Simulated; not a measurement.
Results of a calculation; reference values are marked as such.
Task: These are the eigenvalues of the occupied orbitals of an atom or ion with whole-number occupations (eV). Code: a radial shooting solver on a logarithmic mesh with Libxc functionals. Model: scalar-relativistic Kohn-Sham, PBE, spin-polarised, spherical densities, finite nucleus; Fermi nuclear charge, rms radius of each element as measured or else 0.836 A^(1/3) + 0.57 fm.

orbital  eigenvalue
1s up     -155088.6
1s down   -155086.2
2s up     -34257.97
2s down   -34256.50
2p up     -28304.98
2p down   -28303.60
3s up     -12384.46
3s down   -12382.02
3p up     -10741.39
3p down   -10738.67
3d up     -9601.170
3d down   -9598.789
4s up     -6200.841

Which element is it, and in what charge state? The configuration may be excited. Open shells, if any, are filled with parallel spins first.

Result: Z = 102, nobelium, charge +73: No73+ in [Ar] 3d10 4s1. The list shows which subshells hold electrons but not how many an open one holds; the 1s level, -5699.4 hartree, gives Z - s = 106.8 by -(Z - s)^2/2, which with screening and relativity narrows Z to a few neighbours, and the depths of the outer levels then fix element, charge and occupations together.

The calculation behind this took 0.18 s of wall time on one thread (processor not recorded).
